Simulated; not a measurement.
Reactions of `CB(F)[SiH2][AlH2]`.

Isolated molecules relaxed with PBE0-D4/def2-TZVP; ΔE leaves out vibrations. CBS: MP2 limit from def2 TZ/QZ plus the TZ coupled-cluster correction, frozen cores. This one scheme is used for every species. DFT in def2-TZVPP. For Se outer-core shells are correlated without core-valence functions, which leaves a few kJ/mol of doubt a bond. Scalar relativity is left out up to krypton. One conformer a species, not always the lowest.

```json
{"reaction": "`CB(F)[SiH2][AlH2]` + HCl → `[AlH2][SiH2]Cl` + `CBF`", "MP2/CBS(def2) (kJ/mol)": "-114", "HF/CBS(def2) (kJ/mol)": "-131", "PBE-D4 (kJ/mol)": "-87", "ωB97X-V (kJ/mol)": "-104", "CCSD(T)/CBS(def2) (kJ/mol)": "-104"}
{"reaction": "`CB(F)[SiH2][AlH2]` + `N=C=CO` → `N=C=C[O][AlH2]` + `CB(F)[SiH3]`", "MP2/CBS(def2) (kJ/mol)": "-139", "HF/CBS(def2) (kJ/mol)": "-151", "PBE-D4 (kJ/mol)": "-107", "ωB97X-V (kJ/mol)": "-130", "CCSD(T)/CBS(def2) (kJ/mol)": "-130"}
{"reaction": "`CB(F)[SiH2][AlH2]` + orthosilicic acid → `O[Si](O)(O)[O][AlH2]` + `CB(F)[SiH3]`", "MP2/CBS(def2) (kJ/mol)": "-157", "HF/CBS(def2) (kJ/mol)": "-175", "PBE-D4 (kJ/mol)": "-122", "ωB97X-V (kJ/mol)": "-148", "CCSD(T)/CBS(def2) (kJ/mol)": "-149"}
{"reaction": "`CB(F)[SiH2][AlH2]` + propene → `C=C(C)B(C)F` + `[AlH2][SiH3]`", "MP2/CBS(def2) (kJ/mol)": "-39", "HF/CBS(def2) (kJ/mol)": "-43", "PBE-D4 (kJ/mol)": "-23", "ωB97X-V (kJ/mol)": "-35", "CCSD(T)/CBS(def2) (kJ/mol)": "-35"}
{"reaction": "`CB(F)[SiH2][AlH2]` + `C[SeH]` → `C[Se]B(C)F` + `[AlH2][SiH3]`", "MP2/CBS(def2) (kJ/mol)": "-96", "HF/CBS(def2) (kJ/mol)": "-87", "PBE-D4 (kJ/mol)": "-78", "ωB97X-V (kJ/mol)": "-84", "CCSD(T)/CBS(def2) (kJ/mol)": "-88"}
```

Largest T1 diagnostic: 0.015, for `N=C=C[O][AlH2]`.

Wall times of runs on species here (2 to 14 atoms): PBE-D4/def2-TZVPP single point (14 runs), 0.25 to 4.8 s each; wB97X-V/def2-TZVPP single point (14 runs), 0.6 to 18 s each; PBE0-D4/def2-TZVP relaxation (14 runs), 0.65 s to 3.8 min each; PBE0-D4/def2-TZVP vibrational analysis (13 runs), 1.5 s to 6 min each. They ran on 2 to 4 threads of various AMD EPYC, Arm Neoverse and Intel Xeon processors (where recorded). Some hosts were shared, so the times are rough. The program was a development build.
